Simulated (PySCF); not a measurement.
Isomers of C7H10N2, one GFN2-xTB conformer each. Single-point energies are computed at PBE0/pcSseg-1 (PySCF, gas phase, no added dispersion term), electronic only.

```json
{"SMILES": "CC(C)(C)C(C#N)C#N", "GFN2-xTB relative energy (kJ/mol)": "160.1"}
{"SMILES": "C=Cc1c(C)cnn1C", "GFN2-xTB relative energy (kJ/mol)": "52.1"}
{"SMILES": "C#CCN1C[C@H](C)C=N1", "GFN2-xTB relative energy (kJ/mol)": "227.9"}
{"SMILES": "CCc1nnccc1C", "GFN2-xTB relative energy (kJ/mol)": "54.7"}
{"SMILES": "C=C(CCC)/N=C/C#N", "GFN2-xTB relative energy (kJ/mol)": "220.3"}
{"SMILES": "C/C=C/[C@H](C#N)/C=N/C", "GFN2-xTB relative energy (kJ/mol)": "217.0"}
{"SMILES": "Cc1cncn1C1CC1", "GFN2-xTB relative energy (kJ/mol)": "0.0"}
{"SMILES": "CN(C)c1cccnc1", "GFN2-xTB relative energy (kJ/mol)": "11.0"}
```

Conformers: `[CH2:1]=[CH:2][c:3]1[c:4]([CH3:5])[cH:6][n:7][n:8]1[CH3:9]` with C1–C2–C3–C4 -4°; `[CH:1]#[C:2][CH2:3][N:4]1[CH2:5][C@H:6]([CH3:7])[CH:8]=[N:9]1` with C2–C3–N4–C5 -57°, C3–N4–C5–C6 155°, N4–C5–C6–C7 108°, C5–C6–C8–N9 6°, C3–N4–N9–C8 -153°; `[CH3:1][CH2:2][c:3]1[n:4][n:5][cH:6][cH:7][c:8]1[CH3:9]` with C1–C2–C3–N4 0°; `[CH2:1]=[C:2]([CH2:3][CH2:4][CH3:5])/[N:6]=[CH:7]/[C:8]#[N:9]` with C1–C2–C3–C4 -104°, C2–C3–C4–C5 -178°, C1–C2–N6–C7 -45°; `[CH3:1]/[CH:2]=[CH:3]/[C@H:4]([C:5]#[N:6])/[CH:7]=[N:8]/[CH3:9]` with C2–C3–C4–C5 -123°, C3–C4–C7–N8 -118°; `[CH3:1][c:2]1[cH:3][n:4][cH:5][n:6]1[CH:7]1[CH2:8][CH2:9]1` with C5–N6–C7–C8 -36°.

Problem. What does PBE0/pcSseg-1 give for the same structures?

Solution. 
```
                SMILES  PBE0/pcSseg-1 E (Eh)  PBE0/pcSseg-1 (kJ/mol)  GFN2-xTB (kJ/mol)  point group
         CN(C)c1cccnc1            -381.74996                     0.0               11.0      near Cs
         Cc1cncn1C1CC1            -381.73931                    28.0                0.0           C1
           CCc1nnccc1C            -381.73667                    34.9               54.7           Cs
        C=Cc1c(C)cnn1C            -381.73330                    43.7               52.1      near Cs
     CC(C)(C)C(C#N)C#N            -381.73049                    51.1              160.1           Cs
C/C=C/[C@H](C#N)/C=N/C            -381.69974                   131.8              217.0           C1
      C=C(CCC)/N=C/C#N            -381.69965                   132.1              220.3           C1
   C#CCN1C[C@H](C)C=N1            -381.64760                   268.7              227.9           C1
```

GFN2-xTB puts Cc1cncn1C1CC1 lowest instead; measured from each level's own lowest isomer, the values differ by up to 109.0 kJ/mol (CC(C)(C)C(C#N)C#N: 160.1 against 51.1). As drawn, the lowest has an aromatic ring, which the highest lacks; the highest has a C≡C bond, a C=N bond and an N–N linkage, which the lowest lacks. Neighbours about 10 kJ/mol apart or less (Cc1cncn1C1CC1 and CCc1nnccc1C; CCc1nnccc1C and C=Cc1c(C)cnn1C; C=Cc1c(C)cnn1C and CC(C)(C)C(C#N)C#N; C/C=C/[C@H](C#N)/C=N/C and C=C(CCC)/N=C/C#N) can change places with a better method, another conformer or zero-point energy.

Problem. Which frontier levels, dipoles and rotational constants go with these structures?

Solution. 
| SMILES | HOMO (eV, PBE0/pcSseg-1) | LUMO (eV) | dipole (D) | A, B, C (MHz) |
| --- | --- | --- | --- | --- |
| CN(C)c1cccnc1 | -5.77 | -0.37 | 3.89 | 3601, 1256, 943.6 |
| Cc1cncn1C1CC1 | -6.24 | 0.75 | 4.43 | 2914, 1487, 1053 |
| CCc1nnccc1C | -6.38 | -1.08 | 4.41 | 2435, 1596, 981.7 |
| C=Cc1c(C)cnn1C | -6.28 | -0.79 | 1.95 | 2231, 1750, 993.2 |
| CC(C)(C)C(C#N)C#N | -9.63 | -0.22 | 4.75 | 1875, 1662, 1106 |
| C/C=C/[C@H](C#N)/C=N/C | -7.50 | -0.71 | 4.24 | 1828, 984.1, 673.8 |
| C=C(CCC)/N=C/C#N | -7.37 | -2.49 | 4.13 | 2927, 754.1, 625.5 |
| C#CCN1C[C@H](C)C=N1 | -5.93 | 0.27 | 2.14 | 3745, 1018, 976.9 |

Time and hardware: 8 timed runs behind this (PBE0/pcSseg-1 NMR shielding; inputs of 19 atoms) took 30 to 86 s of wall time each (median 36 s), on one thread of Arm Neoverse V1 or Intel Xeon Platinum 8488C (where recorded). Some hosts were shared with other jobs, which can slow a run.
